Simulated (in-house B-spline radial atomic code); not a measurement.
**PBE0 excitations of Rf²⁺**

Method: PBE0. Computed with an all-electron radial atomic-structure program (B-spline basis): linear response of the closed shell [Rn] 5f14 7s2 with the functional's adiabatic kernel; scalar-relativistic (spin-free one-electron X2C), finite nucleus, no spin-orbit coupling, no double excitations, S, P, D and F terms only; shells from n = 5 respond. Only terms of natural parity with L up to 3 were computed.

Spin-orbit coupling is strong here, so these LS terms don't match observed levels.

Command:
```bash
python run_td.py task.json out
```
Settings (radii: box in bohr, nucleus in fm):
```
Z                        104
electrons                102
configuration            [Rn] 5f14 7s2
hamiltonian              x2c
method                   pbe0
box_radius               29.48
rms_radius               5.95324
intervals                72
```

Cost of the run: 2.7 s on 1 thread of Intel(R) Xeon(R) Platinum 8559C (Emerald Rapids), on a shared host.

The lowest states, in the order of their Tamm-Dancoff energies; the method's threshold (minus the highest occupied level) is 20.938 eV. Labels give the largest channel, * marks a mixed state, and oscillator strengths are full-response dipole values. Semilocal kernels can invert the small singlet-triplet splittings of Rydberg terms. Energies in eV:

| state | full response | Tamm-Dancoff | oscillator strength |
| --- | --- | --- | --- |
| 7s → 6d 3D | 0.855 | 1.163 | - |
| 7s → 6d 1D | 2.254 | 2.323 | - |
| 7s → 7p 3P | ? | ? | - |
| 7s → 7p 1P | 8.011 | 8.170 | 2.23 |
| 7s → 8s 3S | 12.222 | 12.227 | - |
| 7s → 8s 1S | 12.638 | 12.658 | - |
| 7s → 7d 3D | 13.546 | 13.550 | - |
| 7s → 7d 1D | 13.563 | 13.568 | - |
| 7s → 8p 3P | ? | ? | - |
| 7s → 8p 1P | 14.780 | 14.799 | 0.0218 |
| 7s → 6f 3F | 14.849 | 14.864 | - |
| 7s → 6f 1F | 14.995 | 15.002 | - |
| 7s → 9s 3S | 16.433 | 16.434 | - |
| 7s → 9s 1S | 16.527 | 16.533 | - |

Q: Where does 7s → 7p 3P lie?

A: At 6.382 eV in full response, 6.455 eV in Tamm-Dancoff.

Q: Where does 7s → 8p 3P lie?

A: At 14.607 eV in full response, 14.613 eV in Tamm-Dancoff.

Q: How large is the singlet-triplet splitting of 7s → 6d (D terms) in Tamm-Dancoff?

A: 1.16 eV, from the unrounded values.

Q: What polarisabilities and dispersion coefficient does the method give?

A: Dipole 30.59 bohr³, quadrupole 469.8 bohr⁵, C6 268.7 hartree·bohr⁶ for two such species.
